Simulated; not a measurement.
Trial structure: [AlHF]+, start shape: bent 90.

```xyz
3

Al     0.0637     0.0000    -0.8081
H      1.1803     0.0000     0.3085
F     -1.2439     0.0000     0.4995
```
Charge +1, spin multiplicity 1.

Problem. Does this structure survive relaxation with frozen-core CCSD(T)/def2-TZVP, restricted as run, and what comes out?

Solution. After 8 energy evaluations the energy has fallen by 214.2 kJ/mol and the intended bonds are there, in a shape that is linear. The end point (C∞v): minimum.

Final geometry:
Distances (Å): Al1–H2 1.544, Al1–F3 1.597; angles (°): H2–Al1–F3 180.0.

Bonds are judged by distance (1.2 times the sum of covalent radii, 1.32 for bridging hydrogen, 1.5 where pieces are held stiffly; atoms across a flat four-ring of two O, N, S or halogen bridges, and doubly bridged s-block atoms, are not joined).
